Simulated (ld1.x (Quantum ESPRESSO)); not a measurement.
## How hard is this Rn (Z = 86) TM semilocal potential?

```
Element                 : radon
Generator               : ld1.x (Quantum ESPRESSO) 7.5
Type                    : norm-conserving Troullier–Martins (semilocal form)
Functional              : LDA (PZ)
Relativity              : scalar-relativistic
Frozen core             : [Xe] 4f14
Valence charge          : 18
Reference configuration : 5d10 6s2 6p6
Partial waves           : 6s (bound): rc 1.50 bohr; 5d (bound): rc 1.55 bohr; 6p (bound): rc 1.95 bohr
Local potential         : the p channel
Core correction         : none
```

The pseudo-atom Hamiltonian at the reference potential is diagonalised in spherical Bessel functions j_l(qr) that vanish at 20 bohr, with q² up to the cutoff. All-electron valence levels (Ry): 6s -1.6297, 5d -3.4098, 6p -0.5804.

Problem. How do the lowest levels (Ry) of each channel move with the cutoff, and are there ghosts?

Solution.

| cutoff (Ry) | s #1 | d #1 | p #1 | p #2 | Σ f·Δε (mRy) |
| --- | --- | --- | --- | --- | --- |
| 8 | -1.5032 | -0.5090 | -0.5501 | 0.0311 | 29443.3 |
| 15 | -1.5603 | -1.5231 | -0.5776 | 0.0301 | 19023.0 |
| 25 | -1.5905 | -2.6494 | -0.5790 | 0.0300 | 7691.1 |
| 40 | -1.6213 | -3.3053 | -0.5803 | 0.0300 | 1063.0 |
| 60 | -1.6260 | -3.4063 | -0.5804 | 0.0300 | 42.6 |
| 90 | -1.6286 | -3.4096 | -0.5804 | 0.0300 | 4.6 |
| 120 | -1.6294 | -3.4098 | -0.5804 | 0.0300 | 1.1 |
| 180 | -1.6297 | -3.4099 | -0.5804 | 0.0300 | 0.1 |
| 400 | -1.6297 | -3.4099 | -0.5804 | 0.0300 | 0.0 |

Result: no extra level below or beside the all-electron valence levels (s, d, p tested); the semilocal form is local in each channel, so this says nothing of the separable form that plane-wave codes build from it; 10 mRy is reached at 70 Ry and 1 mRy at 140 Ry.

Time and hardware: the run behind this took 2 s (wall time) on one thread (processor not recorded).
